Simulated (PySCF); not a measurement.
A PySCF script (with the pyscf-properties extension) for the NMR shieldings of `[GeH2]([NH2])[CH2][SiH3]`, CH₉GeNSi, on a GFN2-xTB geometry:

```python
import basis_set_exchange as bse
import numpy as np
from pyscf import gto, dft
from pyscf.prop import nmr

atoms = """
N    -1.857725    0.790680   -0.567424
Ge   -1.094264   -0.806693   -0.162844
C     0.819460   -0.701184   -0.595421
Si    1.710197    0.710099    0.309059
H    -1.708323    1.132545   -1.506408
H    -2.838870    0.892569   -0.350382
H    -1.746556   -1.984360   -0.885734
H    -1.373954   -0.995658    1.302698
H     0.929629   -0.575802   -1.673078
H     1.288923   -1.652127   -0.345705
H     1.625082    0.502925    1.756557
H     3.119048    0.688237   -0.105985
H     1.122965    1.999256   -0.054309
"""
names = dict.fromkeys(["N", "Ge", "C", "Si", "H"], "pcSseg-1")
basis = {el: gto.basis.parse(bse.get_basis(n, elements=[el], fmt="nwchem")) for el, n in names.items()}
mol = gto.M(atom=atoms, basis=basis, charge=0, verbose=0)
mf = dft.RKS(mol, xc="PBE0")
mf.grids.level = 2
mf.grids.alignment = dft.numint.BLKSIZE   # the property module wants whole blocks of grid points
mf.conv_tol = 1e-9
mf.kernel()

calc = nmr.RKS(mf)   # GIAO
C = mf.mo_coeff
Co = C[:, mf.mo_occ > 0]
resp = mf.gen_response(singlet=True, hermi=2)
def vind(x):   # induced exchange potential for any number of trial vectors
    d = np.einsum("pi,xij,qj->xpq", C, 2 * x.reshape(-1, C.shape[1], Co.shape[1]), Co, optimize=True)
    return np.einsum("xpq,pi,qj->xij", resp(d - d.transpose(0, 2, 1)), C, Co, optimize=True).ravel()
mo1, _ = nmr.rhf.solve_mo1(calc, with_cphf=vind)
sigma = calc.kernel(mo1)
for i, s in enumerate(sigma):   # ppm
    w = np.linalg.eigvalsh((s + s.T) / 2)
    print("%2d %-2s iso %8.1f  s11 %8.1f  s22 %8.1f  s33 %8.1f" % (i, mol.atom_pure_symbol(i), w.mean(), *w))
```

**Question.** What are the results?

**Answer.** 
```
 0 N  iso    268.9  s11    228.9  s22    262.0  s33    315.7
 1 Ge iso   1390.9  s11   1292.1  s22   1364.1  s33   1516.6
 2 C  iso    196.4  s11    185.7  s22    197.1  s33    206.4
 3 Si iso    422.7  s11    397.6  s22    406.2  s33    464.4
 4 H  iso     32.3  s11     23.8  s22     29.1  s33     44.0
 5 H  iso     32.1  s11     23.3  s22     27.2  s33     45.7
 6 H  iso     26.4  s11     19.2  s22     21.3  s33     38.5
 7 H  iso     27.2  s11     21.4  s22     21.8  s33     38.4
 8 H  iso     31.6  s11     26.4  s22     29.0  s33     39.3
 9 H  iso     31.9  s11     26.0  s22     28.6  s33     40.9
10 H  iso     27.7  s11     24.1  s22     26.0  s33     33.1
11 H  iso     27.5  s11     23.8  s22     25.2  s33     33.7
12 H  iso     27.5  s11     23.2  s22     27.1  s33     32.2
```

These numbers come from an equivalent density-fitted implementation of the same equations, which agrees with the script to about 0.01 ppm for H and up to a few tenths of a ppm for heavy atoms, so last digits may differ.

Relativistic effects, spin–orbit coupling among them, are left out; they matter for Ge and for the light atoms bonded to it.

Size and cost of the density-fitted run: 144 basis functions, 37 s wall time on 1 thread of an Arm Neoverse N1, shared host; peak memory 0.67 GiB.
